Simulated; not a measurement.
Po11+, 73 electrons, occupied as [Xe] 4f14 5d5.

Method: scalar-relativistic Kohn-Sham, PBE, spin-polarised, spherical densities, finite nucleus; open shells are filled with parallel spins first (spin-orbit coupling, left out, can overturn this in heavy ions); Fermi nuclear charge, rms radius 5.5628 fm; computed with a radial shooting solver on a logarithmic mesh with Libxc functionals.

Energy parts (eV):
part                       energy
total                  -602737.65
kinetic                 685703.27
electron-nucleus      -1494356.61
Hartree                 216695.70
exchange-correlation    -10780.01

Orbitals (lengths in bohr, moments of r in powers of bohr; r(90%) holds 90 % of the orbital's charge):
\begin{tabular}{lrrrrr}
orbital & occ. & eigenvalue (eV) & <r^2> & r(90%) & <1/r> \\ \hline
1s up & 1 & -93401.16 & 0.0003356 & 0.0285 & 105.2 \\
1s down & 1 & -93401.16 & 0.0003356 & 0.0285 & 105.2 \\
2s up & 1 & -17015.21 & 0.005075 & 0.102 & 24.73 \\
2s down & 1 & -17014.40 & 0.005075 & 0.102 & 24.73 \\
2p up & 3 & -14548.34 & 0.004358 & 0.0974 & 21.54 \\
2p down & 3 & -14547.67 & 0.004358 & 0.0974 & 21.54 \\
3s up & 1 & -4271.792 & 0.03258 & 0.248 & 9.163 \\
3s down & 1 & -4271.463 & 0.03257 & 0.248 & 9.163 \\
3p up & 3 & -3569.067 & 0.03394 & 0.256 & 8.243 \\
3p down & 3 & -3568.703 & 0.03394 & 0.256 & 8.243 \\
3d up & 5 & -2872.975 & 0.02813 & 0.240 & 7.720 \\
3d down & 5 & -2872.373 & 0.02813 & 0.240 & 7.720 \\
4s up & 1 & -1136.131 & 0.1543 & 0.529 & 3.962 \\
4s down & 1 & -1135.373 & 0.1543 & 0.529 & 3.961 \\
4p up & 3 & -905.5515 & 0.1771 & 0.571 & 3.551 \\
4p down & 3 & -904.8392 & 0.1770 & 0.571 & 3.550 \\
4d up & 5 & -645.0355 & 0.1970 & 0.614 & 3.199 \\
4d down & 5 & -644.1914 & 0.1966 & 0.613 & 3.200 \\
4f up & 7 & -358.9413 & 0.2155 & 0.671 & 2.827 \\
4f down & 7 & -357.9021 & 0.2137 & 0.668 & 2.832 \\
5s up & 1 & -352.2994 & 0.7006 & 1.12 & 1.730 \\
5s down & 1 & -347.6097 & 0.6939 & 1.11 & 1.743 \\
5p up & 3 & -283.6987 & 0.8702 & 1.25 & 1.519 \\
5p down & 3 & -278.2229 & 0.8649 & 1.25 & 1.529 \\
5d up & 5 & -203.3391 & 1.188 & 1.48 & 1.272 \\
5d down & 0 & -197.4840 & 1.195 & 1.49 & 1.273 \\
\end{tabular}

The highest occupied level is 5d up at -203.34 eV. The electron density at the nucleus is 3.487e+06 e/bohr^3 (large components only). For comparison, the ionisation energy in NIST's Atomic Spectra Database is 209 eV (theoretical). In exact Kohn-Sham theory the highest level is minus the ionisation energy; the functional's error, spin-orbit coupling or QED terms that a run lacks, the filling of open shells and the uncertainty of a tabulated value can all part the two. Summed over all electrons, <r^2> = 19.47 bohr^2, which gives a Langevin (diamagnetic) susceptibility term of -15.4 x 10^-6 cm^3/mol. The density falls to 0.001 e/bohr^3 at r = 2.27 bohr. Spin moment in Bohr magnetons: 5.

Cost: the run behind this took 0.28 s (wall time) on one thread (processor not recorded).
